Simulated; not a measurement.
The numbers below are computed, except where a source is named.
The praseodymium ion Pr+, configuration [Xe] 4f3 6s1. Code: a radial shooting solver on a logarithmic mesh with Libxc functionals. Model: scalar-relativistic Kohn-Sham, Slater X-alpha with alpha = 0.604, spin-polarised, spherical densities, finite nucleus; open shells are filled with parallel spins first (spin-orbit coupling, left out, can overturn this in heavy ions); Fermi nuclear charge, rms radius 4.8919 fm.

Normalised radial functions P(r) = r R(r), r in bohr:

```
   r/bohr * 6s down (the largest magnitude, 0.559, reaches the edge; | marks zero)
 0.001576                             |*
 0.002137                             |*
 0.002919                             |*
 0.003956                             | *
 0.005361                             | *
 0.007324                             | *
 0.009926                             | *
  0.01345                             | *
  0.01838                             | *
  0.02491                             |*
  0.03403                            *|
  0.04612                          *  |
   0.0625                         *   |
  0.08539                          *  |
   0.1157                             *
   0.1568                             |   *
   0.2143                             |     *
   0.2904                             |*
   0.3967                       *     |
   0.5376                     *       |
   0.7286                             *
   0.9954                             |           *
    1.349                             |           *
    1.843                            *|
    2.498           *                 |
    3.385  *                          |
    4.625      *                      |
    6.268                *            |
    8.495                        *    |
     11.6                            *|
```

6s down (empty): eigenvalue -6.002 eV, 5 radial nodes at r = 0.0296, 0.117, 0.307, 0.720, 1.81 bohr, <r> = 4.18 bohr, 90 % of the charge inside 6.14 bohr.

Timing: the calculation behind this took 0.31 s of wall time on one thread (processor not recorded).
